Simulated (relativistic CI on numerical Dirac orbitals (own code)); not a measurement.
One change at a time: Fr²⁴⁺

Base calculation: Dirac-Coulomb-Breit CI, separate exchange-only KLI orbitals for each configuration, model QED, unscaled Slater integrals.

Configuration list (outside the closed core [Kr] 4d10): 4f¹⁴5s²5p, 4f¹⁴5s5p², 4f¹⁴5s²5d, 4f¹⁴5s5p5d, 4f¹⁴5s²5f, 4f¹³5s²5p², 4f¹⁴5s5p5f, 4f¹⁴5s²5g, 4f¹⁴5p²5d, 4f¹⁴5s²6s, 4f¹⁴5s5d², 4f¹⁴5s5p5g, 4f¹⁴5s²6p, 4f¹³5s²5p5d, 4f¹⁴5p²6s, 4f¹⁴5s5p6s, 4f¹⁴5s5d6s, 4f¹⁴5s²6d, 4f¹⁴5s5p6p, 4f¹⁴5p²5g, 4f¹⁴5p³, 4f¹³5p⁴, 4f¹⁴5p5d², 4f¹⁴5d³, 4f¹⁴5d²5f, 4f¹³5p²5d², 4f¹⁴5p5f², 4f¹⁴5d5f², 4f¹⁴5f³, 4f¹³5p²5f², 4f¹⁴5p²5f, 4f¹³5p³5f, 4f¹⁴5s5d5f. Double excitations out of closed p, d and f shells are left out; levels of such configurations are missing from the list, as are those of other unlisted configurations, and high levels can miss mixing partners. These lack a partner that the ground configuration has and come out too high: 4f¹³5s²5p5d, 4f¹⁴5s²5g, 4f¹⁴5s²6s, 4f¹⁴5s²6p, 4f¹⁴5s²6d.

Variants: (1) non-relativistic limit. Shifts of the energy above 4f¹⁴5s²5p ²P°1/2, in cm⁻¹, for the lowest level and the first level of each name with at least 55 % of one term (blank where a level changes its place among those of its configuration and J or its character, or is not in the variant):

```
             Level     Base     Δ(1)
  4f¹⁴5s²5p ²P°1/2        0        0
  4f¹⁴5s²5p ²P°3/2   380607  -380607
   4f¹⁴5s5p² ⁴P1/2   452158  -134690
   4f¹⁴5s5p² ⁴P3/2   771349  -453881
   4f¹⁴5s5p² ²D5/2   811460         
   4f¹⁴5s5p² ²D3/2   866649  -475695
   4f¹⁴5s5p² ²P1/2   880969         
   4f¹⁴5s²5d ²D3/2  1134723  -402738
   4f¹⁴5s²5d ²D5/2  1233903  -501918
   4f¹⁴5s5p² ²S1/2  1260617         
   4f¹⁴5s5p² ²P3/2  1279563  -801367
4f¹³5s²5p² ²H°11/2  1448529         
 4f¹³5s²5p² ²P°3/2  1448626         
 4f¹³5s²5p² ²D°5/2  1454573
```

At this charge energies of transitions that change n are usually good to better than 1 %, and those within a shell (Δn = 0) to a few per cent.

Ionisation energy from the two ground configurations alone: base 705.822 eV. The NIST ASD value (theoretical) is 720 eV.

LS names give the leading component of a level, which can be under half, so a name can repeat, a term be missing and a line seem to break the LS rules.

Time and hardware: of two timed runs behind this, the shorter took 6 s of wall time and the longer 7.7 s, on one thread of Arm Neoverse V2. The hosts were shared with other jobs.
